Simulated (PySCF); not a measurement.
**Property card for `O=C=NB(Cl)Cl` (BCl2(NCO))**

Compound: BCl2(NCO), CBCl₂NO.
Bonds: B1–Cl2, B1–Cl3, B1–N4, N4–C5, C5–O6.

From PBE0-D3(BJ)/def2-SVP geometry optimisation, gas phase (PySCF):

```yaml
Rotational_constants_A_B_C: 3.159, 1.368, 0.955 GHz
```

From wB97X-D/def2-SVPD ground state and vertical TDDFT (core frozen in the response) (PySCF):

```yaml
Dipole_moment: 0.20 D
HOMO_energy: -10.96 eV
LUMO_energy: -0.30 eV
HOMO–LUMO_gap: 10.66 eV
Lowest_singlet_excitation: 5.57 eV (223 nm, f = 0.000)
Strongest_line_among_the_10_lowest_singlet_transitions: S8 at 8.47 eV (146 nm, f = 0.186)
Lowest_triplet_excitation_Tamm–Dancoff: 5.43 eV
Static_isotropic_polarisability: 63.7 au
Electronic_spatial_extent_⟨r²⟩_about_the_centre_of_nuclear_charge: 1039 bohr²
```

**B3LYP/pcSseg-1 ground state and GIAO shieldings, non-relativistic (PySCF)**

```yaml
13C_chemical_shifts_computed_TMS_as_zero_by_class: 124.5 (C5) ppm
Isotropic_shieldings_of_nuclei_other_than_C_and_H_by_class: 66 (B1), 178 (N4), 153 (O6), 691 (Cl2/Cl3) ppm
```

delta-SCF UKS SCAN, pcX-2 on the ionised atom, pcseg-1 elsewhere, spin-free X2C; 2p3/2 from a spin–orbit splitting computed afterwards within the 2p shell (PySCF):

```yaml
Core_binding_energies: B1s 199.6 (B1), Cl2p3/2 206.8 (Cl2/Cl3), C1s 295.9 (C5), N1s 406.6 (N4), O1s 540.2 (O6), Cl1s 2829.4 (Cl2/Cl3) eV
```

Monoisotopic mass from the formula: 122.9450 u.

With B = h/(8π²I), that is 505.379 GHz u Å² over I, the principal moments of inertia are 160.0, 369.3 and 529.3 u Å² (most abundant isotopes). The largest Löwdin shares of the LUMO are 0.34 on B1, 0.15 on N4, 0.14 on Cl3 and 0.14 on Cl2. S1 lies 5.09 eV below the HOMO–LUMO gap; its leading configuration is HOMO→LUMO, weight 0.91. The vertical singlet–triplet gap S1 − T1 is 0.14 eV (TDDFT singlet less Tamm–Dancoff triplet; S1: HOMO→LUMO, weight 0.91; T1: HOMO→LUMO, weight 0.90).

Time and hardware: 4 timed runs behind this (inputs of 6 atoms) needed 6.1 to 21 s of wall time each, on one thread (processor not recorded). Among them: B3LYP/pcSseg-1 NMR shielding, 6.1 s; TDDFT wB97X-D/def2-SVPD, 11 s; PBE0-D3(BJ)/def2-SVP geometry optimisation, 21 s. The times give a sense of scale, and aren't a controlled comparison.
